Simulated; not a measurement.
The numbers below are computed, except where a source is named.
Bh V, configuration [Rn] 5f14 6d3.

Code: a radial shooting solver on a logarithmic mesh with Libxc functionals. Model: scalar-relativistic Kohn-Sham, BLYP, spin-unpolarised, spherical densities, finite nucleus; Fermi nuclear charge, rms radius 5.97 fm (estimated from 0.836 A^(1/3) + 0.57 fm).

Energy parts (hartree):
total: -41478.0107
kinetic: 52902.4928
electron-nucleus: -108595.7156
Hartree: 14840.5614
exchange-correlation: -625.3494

Orbitals (lengths in bohr, moments of r in powers of bohr):
\begin{tabular}{lrrrr}
orbital & occ. & eigenvalue (hartree) & <r^4> & <r^2> \\ \hline
1s & 2 & -6244.391 & 8.307e-08 & 0.0001649 \\
2s & 2 & -1244.396 & 0.00001044 & 0.002412 \\
2p & 6 & -964.8805 & 0.00001160 & 0.002397 \\
3s & 2 & -330.0980 & 0.0003689 & 0.01559 \\
3p & 6 & -254.9594 & 0.0005118 & 0.01808 \\
3d & 10 & -204.7268 & 0.0004074 & 0.01533 \\
4s & 2 & -92.69073 & 0.006970 & 0.06996 \\
4p & 6 & -68.32303 & 0.01076 & 0.08631 \\
4d & 10 & -49.18573 & 0.01312 & 0.09307 \\
4f & 14 & -30.73627 & 0.01239 & 0.08546 \\
5s & 2 & -23.88048 & 0.1055 & 0.2755 \\
5p & 6 & -15.88800 & 0.1870 & 0.3639 \\
5d & 10 & -9.09119 & 0.3371 & 0.4773 \\
6s & 2 & -5.11301 & 2.122 & 1.226 \\
6p & 6 & -3.11347 & 5.328 & 1.916 \\
5f & 14 & -2.86228 & 1.148 & 0.8037 \\
6d & 3 & -1.55018 & 21.93 & 3.775 \\
\end{tabular}

The highest occupied level is 6d at -42.183 eV. The density falls to 0.001 e/bohr^3 at r = 3.42 bohr. Summed over all electrons, <r^2> = 47.13 bohr^2, which gives a Langevin (diamagnetic) susceptibility term of -37.3 x 10^-6 cm^3/mol.

The run behind this took 0.14 s (wall time) on one thread (processor not recorded).
